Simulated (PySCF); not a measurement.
PySCF was given this input:
```python
from pyscf import gto, scf, dft

mol = gto.Mole()
mol.atom = '''
    C    -2.83485466    0.11645217    0.39917449
    C    -1.35119902    0.04253937    0.19543320
    C    -0.48079655    0.69822704    1.05464705
    C     0.88746555    0.65034956    0.85778854
    C     1.41233797   -0.06087735   -0.21302987
    O     2.75310773   -0.13806513   -0.44684273
    C     0.54999479   -0.72197732   -1.08106165
    C    -0.81332749   -0.66596930   -0.87292005
    H    -3.32025483   -0.78818912    0.04028342
    H    -3.07584159    0.25269851    1.45093519
    H    -3.24713136    0.96147983   -0.15374877
    H    -0.87489984    1.25504510    1.89283045
    H     1.55226643    1.16616706    1.53910024
    H     3.22889816    0.36194627    0.22698678
    H     0.96800090   -1.27300046   -1.90846528
    H    -1.47362327   -1.18409113   -1.55337055
'''
mol.basis = 'sto-3g'
mol.verbose = 4
mol.build()

mf = dft.RKS(mol)
mf.xc = 'pbe'
mf = mf.density_fit(auxbasis='def2-universal-jkfit')
mf.kernel()
```

Q: What does this run give for the number of basis functions, total energy, Mulliken (on the basis functions themselves) charges in atom order, HOMO energy, nuclear repulsion energy?

A: 
```
Item                                                                                                                                                                                                                       Value
------------------------------------------------------------------  ------------------------------------------------------------------------------------------------------------------------------------------------------------
number of basis functions                                                                                                                                                                                                     48
total energy                                                                                                                                                                                                        -342.0011 Eh
Mulliken (on the basis functions themselves) charges in atom order  C1 -0.25, C2 -0.01, C3 -0.09, C4 -0.12, C5 0.08, O6 -0.23, C7 -0.11, C8 -0.09, H9 0.09, H10 0.09, H11 0.09, H12 0.08, H13 0.07, H14 0.23, H15 0.09, H16 0.08
HOMO energy                                                                                                                                                                                                             -2.68 eV
nuclear repulsion energy                                                                                                                                                                                             344.2481 Eh
```

Q: Roughly what does it cost on one core?

A: roughly 11 core-seconds.
